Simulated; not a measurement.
Two structures, one formula

The two ends of one reaction step of CH13FO3Si4, singlet (PBE0-D4/def2-TZVP).

A:

```csv
atom,x (Å),y (Å),z (Å)
Si1,0.2199,1.0750,0.2796
O2,1.0571,-2.0663,-1.4898
Si3,2.0715,-2.8092,-0.4294
O4,-0.7114,2.3382,-0.1046
Si5,-2.1091,2.8578,-0.7880
O6,-0.6664,-0.2345,0.5772
Si7,-1.7017,-1.4370,0.1511
C8,1.3437,1.4668,1.6738
H9,1.1831,-1.1205,-1.6177
F10,1.1116,0.7534,-1.0237
H11,1.5891,-4.2031,-0.2930
H12,3.4791,-2.8107,-0.9141
H13,2.0501,-2.1417,0.9039
H14,-1.8453,3.3096,-2.1761
H15,-3.1039,1.7533,-0.8059
H16,-2.6305,3.9877,0.0180
H17,-2.9730,-1.2153,0.8875
H18,-1.1256,-2.7404,0.5555
H19,-1.9690,-1.4050,-1.3066
H20,1.9629,2.3354,1.4412
H21,1.9990,0.6193,1.8853
H22,0.7687,1.6874,2.5756
```

B:

```xyz
22
angstrom
Si 0.1551 0.1681 0.6839
O 1.0051 -0.6079 -0.5166
Si 2.5079 -1.2776 -0.6844
O -0.1963 1.6458 0.1385
Si -0.8701 2.6048 -1.0121
O -1.1869 -0.6889 0.9448
Si -2.5562 -1.3896 0.3693
C 1.1664 0.2697 2.2179
H -0.0652 -0.6106 -1.8193
F -0.8164 -0.4855 -2.3735
H 2.6827 -2.3751 0.2995
H 2.5968 -1.8038 -2.0651
H 3.5485 -0.2437 -0.4573
H -0.0578 2.5538 -2.2518
H -2.2626 2.1807 -1.2913
H -0.8688 3.9902 -0.4790
H -3.3568 -0.4087 -0.4013
H -3.3345 -1.8536 1.5451
H -2.2094 -2.5535 -0.4817
H 2.0872 0.8323 2.0473
H 1.4287 -0.7255 2.5845
H 0.6028 0.7787 3.0028
```

Basis: def2-TZVPP; cores frozen in the correlated methods. B3LYP uses VWN-RPA correlation.

Task: Which structure is lower at CCSD(T), and by how much? (To be estimated.)

Result: Computed: A, by 16.1 kJ/mol (electronic energy, against the other). By their contacts, A is a complex of CH₉FO₂Si₃ ([CH3][Si]([F])([O][SiH3])[O][SiH3]) + SiH₄O ([OH][SiH3]) and B is a complex of CH₁₂O₃Si₄ ([CH3][Si]([O][SiH3])([O][SiH3])[O][SiH3]) + HF.

All methods give the same order:

```
      method  E(B) − E(A) (kJ/mol)
       SPW92                   9.9
      PBE-D4                  17.3
     BLYP-D4                  18.3
   r2SCAN-D4                  19.9
      B97M-V                  26.1
     PBE0-D4                  16.9
    B3LYP-D4                  18.4
  r2SCAN0-D4                  18.9
    BHLYP-D4                  19.1
CAM-B3LYP-D4                  19.0
     wB97X-V                  19.2
     wB97M-V                  19.0
      B2PLYP                  20.9
    PBE-QIDH                  16.5
  RPA on PBE                  17.3
          HF                  30.9
         MP2                  13.6
        CCSD                  18.3
     CCSD(T)                  16.1
```

The T1 diagnostic stays at or below 0.012.

Labels in which every atom is bracketed show which atoms are joined, not bond orders.

For scale, one of the runs: CCSD(T)/def2-TZVPP, 505 basis functions, launched by `dft run in.yaml --threads 5 --pin off --events-out ev --progress --plain --max-ram 66560MiB --backend cuda --devices 0, --max-vram 37GiB`. The run took 64 s on 5 CPU threads of an AMD EPYC 7R13 and a share of one NVIDIA H100 (shared host), with 2.4 GiB of host memory at its peak.
